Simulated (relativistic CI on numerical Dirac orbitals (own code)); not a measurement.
**Electric-dipole lines of Pa LXXXI**

Method of calculation: Dirac-Coulomb-Breit CI, orbitals from a KLI potential per configuration, model QED (radiative potential, 1s self-energy scaled to tabulated hydrogen-like ionisation energies), unscaled Slater integrals (own radial code, finite nucleus).

Configuration list (outside the closed core [Ne]): 3s, 3p, 3d, 4s, 4p, 4d, 4f, 5s, 5p, 5d, 5f, 5g, 6s, 6p, 6d. Levels of other configurations are missing.

```
λ vac (Å)           Lower           Upper   A (s⁻¹)  log gf  S velocity/length
   1.7845   3p ²P°3/2 [3]   5d ²D5/2 [17]  1.56e+14   -0.35               0.98
   1.8424    3d ²D3/2 [4]  5f ²F°5/2 [18]  2.11e+14   -0.19               0.99
   1.8981    3d ²D5/2 [5]  5f ²F°7/2 [19]  2.10e+14   -0.04               0.99
   2.1321   3p ²P°1/2 [2]    4d ²D3/2 [9]  2.14e+14   -0.23               0.99
   2.2417    3s ²S1/2 [1]   4p ²P°1/2 [7]  1.78e+14   -0.57               1.00
   2.5359   3p ²P°3/2 [3]   4d ²D5/2 [10]  2.98e+14    0.24               0.99
   2.6415    3d ²D3/2 [4]  4f ²F°5/2 [11]  5.95e+14    0.57               1.00
   2.7450    3d ²D5/2 [5]  4f ²F°7/2 [12]  6.08e+14    0.74               1.00
   2.9565   3p ²P°3/2 [3]    4s ²S1/2 [6]  1.52e+14   -0.40               1.01
   4.7441   4p ²P°1/2 [7]   5d ²D3/2 [16]  3.47e+13   -0.33               0.99
   5.5245   4p ²P°3/2 [8]   5d ²D5/2 [17]  5.86e+13    0.21               1.00
   5.6986    4d ²D3/2 [9]  5f ²F°5/2 [18]  1.05e+14    0.49               1.00
   5.8964   4d ²D5/2 [10]  5f ²F°7/2 [19]  1.11e+14    0.67               1.00
   6.0180  4f ²F°5/2 [11]   5g ²G7/2 [20]  1.80e+14    0.89               1.00
   6.1043  4f ²F°7/2 [12]   5g ²G9/2 [21]  1.83e+14    1.01               1.00
   6.5410   4p ²P°3/2 [8]   5s ²S1/2 [13]  4.93e+13   -0.20               1.00
   9.8286   3p ²P°1/2 [2]    3d ²D3/2 [4]  9.91e+12   -0.24               1.03
   9.9566    3s ²S1/2 [1]   3p ²P°3/2 [3]  1.34e+13   -0.10               1.01
   10.237  5p ²P°3/2 [15]   6d ²D5/2 [26]  1.69e+13    0.20               0.99
   12.248  5p ²P°3/2 [15]   6s ²S1/2 [22]  1.94e+13   -0.06               1.00
   24.317    4s ²S1/2 [6]   4p ²P°3/2 [8]  3.18e+12    0.05               1.01
   24.352   4p ²P°1/2 [7]    4d ²D3/2 [9]  2.79e+12    0.00               1.01
   26.958   3p ²P°3/2 [3]    3d ²D5/2 [5]  6.05e+11   -0.40               1.07
   48.527   5s ²S1/2 [13]  5p ²P°3/2 [15]  1.02e+12    0.16               1.01
   48.764  5p ²P°1/2 [14]   5d ²D3/2 [16]  9.55e+11    0.13               1.01
   66.730   4p ²P°3/2 [8]   4d ²D5/2 [10]  1.71e+11   -0.16               1.00
   85.192   6s ²S1/2 [22]  6p ²P°3/2 [24]  4.04e+11    0.24               1.02
   85.686  6p ²P°1/2 [23]   6d ²D3/2 [25]  3.87e+11    0.23               1.01
   132.92  5p ²P°3/2 [15]   5d ²D5/2 [17]  5.95e+10   -0.02               1.00
   232.44  6p ²P°3/2 [24]   6d ²D5/2 [26]  2.45e+10    0.08               1.01
```

Terms are leading LS components. Brackets give the number of a level in order of energy, since labels repeat. The list gives strong lines, with weight on those to low levels. Levels whose partners in the same complex of configurations lie outside the list can be far off, and so can their lines. Rates are taken at the computed energies, electric ones in the length gauge. A velocity-to-length ratio far from 1 marks an uncertain rate.

At this charge energies of transitions that change n are usually good to better than 1 %, and those within a shell (Δn = 0) to a few per cent.

Question: From the table, what is the radiative lifetime of 5d ²D5/2?

Answer: The listed rates from this level add up to about 2.15e+14 s⁻¹, 98 % of its decay; with all channels τ = 4.56e-15 s.

Time and hardware: the calculation behind this took 0.82 s (wall time) on one thread (processor not recorded).
